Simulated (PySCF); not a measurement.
# How exact exchange moves a shielding

Molecule: SMILES B[Si@H]([SiH3])[GeH3], BGeH$_{9}$Si$_{2}$.

Geometry:
| atom | x (Å) | y (Å) | z (Å) |
| --- | --- | --- | --- |
| B1 | 0.251 | 2.013 | 0.905 |
| Si2 | 0.391 | 0.571 | -0.465 |
| Si3 | -1.361 | -0.962 | -0.135 |
| Ge4 | 2.380 | -0.692 | -0.042 |
| H5 | 0.161 | 3.185 | 0.628 |
| H6 | 0.257 | 1.699 | 2.073 |
| H7 | 0.394 | 1.019 | -1.895 |
| H8 | -1.248 | -2.089 | -1.112 |
| H9 | -2.698 | -0.313 | -0.306 |
| H10 | -1.269 | -1.513 | 1.253 |
| H11 | 2.318 | -1.273 | 1.384 |
| H12 | 2.485 | -1.855 | -1.048 |
| H13 | 3.644 | 0.180 | -0.165 |

GIAO shieldings (ppm, equivalent atoms averaged) in PySCF on the PBE0-D3(BJ)/def2-SVP geometry, basis pcSseg-1, gas phase, non-relativistic:

```csv
functional,exact exchange (%),σ(B1),σ(Si2),σ(Si3),σ(Ge4)
BLYP,0,-25.9,418.7,429.2,1582.6
BP86,0,-22.0,435.0,439.6,1602.3
PBE,0,-25.0,437.5,442.1,1608.1
B3LYP,20,-21.6,435.9,441.2,1628.6
mPW1PW91,25,-17.0,455.4,452.8,1653.9
BHandHLYP,50,-14.0,458.0,457.8,1692.8
HF,100,4.4,494.4,486.0,1789.3
```

(1) Fit each shielding as a line in the percentage of exact exchange.

(2) What does the line predict for PBE0 (25 %), and what does the run give?

## Answers

(1) σ(B1) = -25.1 + 0.28 x (rms 1.9 ppm); σ(Si2) = 430.2 + 0.63 x (rms 7.2 ppm); σ(Si3) = 436.3 + 0.48 x (rms 4.6 ppm); σ(Ge4) = 1597.6 + 1.92 x (rms 8.3 ppm). The functionals also differ in their semilocal parts, which the line can't hold; Hartree–Fock has no correlation at all.

(2) σ(B1): -18.1 predicted, -18.6 computed; σ(Si2): 445.9 predicted, 457.8 computed; σ(Si3): 448.3 predicted, 456.1 computed; σ(Ge4): 1645.6 predicted, 1663.2 computed ppm.

Time and hardware: 8 timed runs behind this (inputs of 13 atoms) needed 12 to 22 s of wall time each (median 16 s), on one thread of Arm Neoverse V1. For example: HF/pcSseg-1 NMR shielding, 12 s; B3LYP/pcSseg-1 NMR shielding, 15 s; BHandHLYP/pcSseg-1 NMR shielding, 16 s; PBE0/pcSseg-1 NMR shielding, 17 s; BLYP/pcSseg-1 NMR shielding, 21 s; BP86/pcSseg-1 NMR shielding, 22 s. This isn't a like-for-like benchmark. The hosts were shared, so the times are rough.
